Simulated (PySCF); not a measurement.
PySCF was given this input:
```python
from pyscf import gto, scf, dft, tdscf

mol = gto.M(
    atom='''
Ge   -0.000000   -0.000000   -1.108997
Se    0.000000    0.000000    1.043762
''',
    basis='cc-pvdz',
    charge=0,
    spin=0,
    verbose=4,
)

mf = dft.RKS(mol)
mf.xc = 'blyp'
mf.kernel()
td = mf.TDA()
td.nstates = 5
td.kernel(x0=td.get_init_guess(mf, 13), nstates=5)
td.analyze()
```

### Question
What does this run give for the nuclear repulsion energy, total energy, dipole moment?

### Answer

```yaml
nuclear_repulsion_energy: 267.4451 Eh
total_energy: -4478.6452 Eh
dipole_moment: 1.48 D
```

### Question
Roughly what does it cost on one core?

### Answer
very roughly 10 core-seconds.
